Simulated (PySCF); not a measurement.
Electric field gradients and quadrupole coupling constants

Compound: C₈H₁₆AlN.
Numbering: `[CH3:1][C:2]#[C:3][C@H:4]1[CH2:5][CH2:6][AlH2-:7][N+:8]1([CH3:9])[CH3:10]` (hydrogens: H11, H12, H13 on C1; H14 on C4; H15, H16 on C5; H17, H18 on C6; H19, H20 on Al7; H21, H22, H23 on C9; H24, H25, H26 on C10)

Structure used (PBE0-D3(BJ)/def2-SVP), in Å, numbered top down from 1:
```xyz
26
C8H16AlN angstrom
C      4.552    0.042    0.661
C      3.196    0.122    0.145
C      2.067    0.192   -0.292
C      0.710    0.270   -0.832
C      0.535   -0.450   -2.179
C     -0.919   -0.358   -2.659
Al    -2.054   -0.151   -1.022
N     -0.322   -0.213    0.139
C     -0.399    0.666    1.310
C     -0.080   -1.598    0.564
H      4.908    1.026    1.003
H      4.610   -0.652    1.514
H      5.248   -0.320   -0.111
H      0.464    1.335   -0.996
H      0.852   -1.499   -2.057
H      1.262   -0.007   -2.880
H     -1.048    0.533   -3.298
H     -1.171   -1.224   -3.290
H     -2.925   -1.375   -0.451
H     -2.600    1.335   -0.724
H     -0.610    1.693    0.984
H      0.547    0.648    1.878
H     -1.220    0.335    1.960
H      0.898   -1.689    1.065
H     -0.105   -2.271   -0.302
H     -0.881   -1.903    1.250
```

Field gradients from the PBE0/pcSseg-1 density (PySCF, non-relativistic), principal values in atomic units, ordered |Vxx| ≤ |Vyy| ≤ |Vzz|:

| atom | Vxx | Vyy | Vzz |
| --- | --- | --- | --- |
| Al7 | -0.3892 | -0.4590 | 0.8482 |
| N8 | 0.4059 | 0.4507 | -0.8566 |

Find the asymmetry η = (Vxx − Vyy)/Vzz and the couplings χ = eQV/h (234.96 MHz × Q in barn × V in au), with Q(27Al) = 0.1466 b, Q(14N) = 0.02044 b.

```csv
atom,environment,nucleus,η,χzz (MHz),χxx (MHz),χyy (MHz)
Al7,"aluminium bonded to C, N and 2 H",27Al,0.08,29.22,-13.41,-15.81
N8,nitrogen bonded to Al and 3 C,14N,0.05,-4.114,1.950,2.164
```

What is Vzz at N8 in SI units (1 au = 9.71736 × 10²¹ V/m²)?

-0.8566 au = -8.324 × 10²¹ V/m².

And the gradient at the other heavy atoms, for which no coupling is worked out here?

| atom | environment | Vzz (au) | η |
| --- | --- | --- | --- |
| C1 | propargylic carbon | 0.135 | 0.05 |
| C2 | alkyne carbon | -0.268 | 0.34 |
| C3 | alkyne carbon | -0.232 | 0.14 |
| C4 | sp3 carbon bound to nitrogen | 0.289 | 0.66 |
| C5 | ring CH2 carbon | 0.123 | 0.25 |
| C6 | ring CH2 carbon | -0.241 | 0.55 |
| C9 | N-methyl carbon | 0.300 | 0.07 |
| C10 | N-methyl carbon | 0.303 | 0.02 |

Were the hydrogens deuterons (Q(2H) = 0.00286 b), χzz would run from 69 kHz (H20 and H19) to 203 kHz (H18).

One conformer (not necessarily the lowest) at the PBE0-D3(BJ)/def2-SVP geometry, without solvent, vibrations or thermal averaging. With so small a basis the couplings can be 20 % off.

The run behind these numbers computed NMR shieldings as well. Hardware: one thread of an Arm Neoverse N1, no GPU, on a shared host. Cost: 2.4 min wall (with the writing of density and orbital grids), 1.3 GiB resident at most.
